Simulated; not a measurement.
Values are calculated unless marked as measured or tabulated.
Correlation energies from several functionals, in hartree. Species: Hf4+ [Xe] 4f14; Cd [Kr] 4d10 5s2; Yb+ [Xe] 4f14 6s1. Level of theory: non-relativistic Kohn-Sham, r2SCAN, spin-polarised, spherical densities, point nucleus; meta-GGA in the generalised Kohn-Sham scheme (a radial shooting solver on a logarithmic mesh with Libxc functionals). Every spin shell is full or empty, so the densities are truly spherical. Functionals are evaluated on that one density, not self-consistently.

| functional | Hf4+ | Cd | Yb+ |
|---|---|---|---|
| PW92 | -7.1735 | -4.5516 | -7.0718 |
| VWN5 | -7.2036 | -4.5714 | -7.1016 |
| Wigner | -3.7063 | -2.5602 | -3.7061 |
| Chachiyo | -7.0945 | -4.4904 | -6.9909 |
| PBEsol | -4.6669 | -2.8717 | -4.6091 |
| LYP | -3.7321 | -2.4248 | -3.7083 |
| PW91 | -4.4760 | -2.7390 | -4.4137 |
| TPSS | -4.1612 | -2.5390 | -4.1048 |
| SCAN | -4.2035 | -2.5382 | -4.1674 |
| B95 | -5.1877 | -3.0781 | -5.0923 |
| Tao-Mo | -4.0651 | -2.4489 | -4.0089 |

Timing: 3 timed runs behind this needed 0.21 to 0.29 s of wall time each, on one thread of Arm Neoverse V2. The hosts were shared with other jobs, which can slow a run.
